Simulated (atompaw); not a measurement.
# Logarithmic derivatives: Cm (Z = 96), PAW (atompaw)

```json
{
 "Element": "curium (Cm)",
 "Generator": "atompaw 4.2.0.5",
 "Type": "PAW",
 "Functional": "PBEsol",
 "Relativity": "scalar-relativistic",
 "Frozen core": "[Xe] 4f14 5d10 6s2",
 "Valence charge": "16",
 "Reference configuration": "5f7 6p6 6d1 7s2 7p0",
 "Partial waves": "7s (bound): rc 3.00 bohr; 7s channel at 2.3 Ry: rc 3.00 bohr; 6p (bound): rc 1.90 bohr; 7p (bound, empty): rc 2.30 bohr; 6d (bound): rc 3.00 bohr; 6d channel at 0.15 Ry: rc 3.00 bohr; 5f (bound): rc 1.10 bohr; 5f channel at -0.05 Ry: rc 1.10 bohr",
 "Local potential": "troulliermartins scheme with l = 4 at -0.5 Ry, radius 2.55 bohr",
 "Core correction": "smooth core density matched at 2.70 bohr",
 "Augmentation charge": "sinc compensation charge, radius 2.90 bohr; PAW radius 3.00 bohr; waves and projectors: custom polynom2 7 10 vanderbiltortho"
}
```

The phase is arctan(r·u′/u) with u = r·R(r), unwrapped; energies in Ry, scanned from -4 to 5 Ry. A pole is an energy at which the radial function vanishes at the test radius. The pseudo phase is shifted by a multiple of π to meet the all-electron one at the reference energy, and phase errors are pseudo minus all-electron; the curves can meet again beyond the range given. Levels narrower than the energy grid can be missing from the lists of poles.

| channel | radius (bohr) | reference energy (Ry) | poles, all-electron | poles, pseudo | unbroken range about the reference energy with phases within 0.05 rad | phase error 1 Ry above the reference energy (rad) |
| --- | --- | --- | --- | --- | --- | --- |
| s | 3.02 | -0.34 | 2.00 | -3.18, 2.00 | -3.1 to 4.2 | -0.001 |
| p | 3.02 | -0.08 | -1.75, 3.81 | -1.75, 3.76 | the whole range | -0.001 |
| d | 3.02 | -0.15 | 0.73 | 0.73 | below 2.6 | -0.000 |
| f | 3.02 | -0.50 | -0.44, 3.70 | -0.44, 3.72 | the whole range | +0.000 |

A Bessel basis up to 400 Ry misses an occupied level by 0.60 Ry, so cutoffs were not judged. Note: ghost state, extra bound levels that the all-electron valence spectrum of the same l lacks: s at -43.1 eV (other channels not judged).

Phases in the f channel:

| E (Ry) | all-electron | pseudo |
| --- | --- | --- |
| -4.00 | 1.415 | 1.415 |
| -3.52 | 1.406 | 1.406 |
| -3.04 | 1.395 | 1.395 |
| -2.56 | 1.382 | 1.382 |
| -2.08 | 1.364 | 1.364 |
| -1.60 | 1.339 | 1.339 |
| -1.12 | 1.297 | 1.297 |
| -0.64 | 1.067 | 1.067 |
| -0.16 | -1.809 | -1.809 |
| 0.32 | -1.923 | -1.923 |
| 0.80 | -2.089 | -2.089 |
| 1.28 | -2.533 | -2.532 |
| 1.76 | -3.714 | -3.710 |
| 2.24 | -4.343 | -4.340 |
| 2.72 | -4.547 | -4.545 |
| 3.20 | -4.646 | -4.644 |
| 3.68 | -4.710 | -4.708 |
| 4.16 | -4.762 | -4.758 |
| 4.64 | -4.814 | -4.808 |

Time and hardware: the atompaw run behind this took 10 s on one thread (processor not recorded).
